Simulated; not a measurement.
Reactions of `C=C(F)N[SiH3]`.

Isolated molecules relaxed with PBE0-D4/def2-TZVP; ΔE leaves out vibrations. CCSD(T)/CBS is the MP2 limit (def2-TZVPP, def2-QZVPP) plus CCSD(T) − MP2 in def2-TZVPP, frozen cores. This one scheme is used for every species, atoms too. DFT in def2-TZVPP. Open shells (•) are unrestricted, without spin–orbit coupling. Spin–orbit coupling would lower the free atoms: a little for C, F, Si. Elements past krypton have def2 core potentials. For Br, Sn outer-core shells are correlated without core-valence functions, so the limit isn't a true one: a few kJ/mol of doubt a bond, and 10 to 20 or more in all where bonds break to atoms. Scalar relativity is left out up to krypton. One conformer a species, not always the lowest.

```csv
reaction,PBE-D4 (kJ/mol)
`C=C(F)N[SiH3]` → `C[Si]1(F)CN1`,-158
`C=C(F)N[SiH3]` → 2 C• + F• + 6 H• + N• + Si•,4162
`C=C(F)N[SiH3]` + HBr → `C=C(Br)N[SiH3]` + H–F,-5
`C=C(F)N[SiH3]` → `C[SiH](F)C=N`,-151
`C=C(F)N[SiH3]` → `CN1[SiH2]C1F`,98
`C=C(F)N[SiH3]` + `S[SiH2][SnH3]` → `[SiH3][SiH2]S` + `C=C(F)[NH][SnH3]`,63
`C=C(F)N[SiH3]` → `C[SiH2]/N=C/F`,-59
`C=C(F)N[SiH3]` + CH₃SH → `C=C(F)SC` + `N[SiH3]`,7
```

(1) Give the CCSD(T)/CBS values in the same order. (Estimate.)

Largest T1 diagnostic: 0.013, for `C=C(F)[NH][SnH3]`.

## Answers

(1) The program gave: -171, 4063, -15, -172, 115, 67, -59, 5 kJ/mol.

Wall times of runs on species here (2 to 11 atoms): PBE-D4/def2-TZVPP single point (14 runs), 0.2 to 3.7 s each; CCSD(T)/def2-TZVPP single point (14 runs), 0.25 s to 6 min each. They ran on 2 to 4 threads of various AMD EPYC, Arm Neoverse and Intel Xeon processors (where recorded). Some hosts were shared, so the times are rough. The program was a development build.
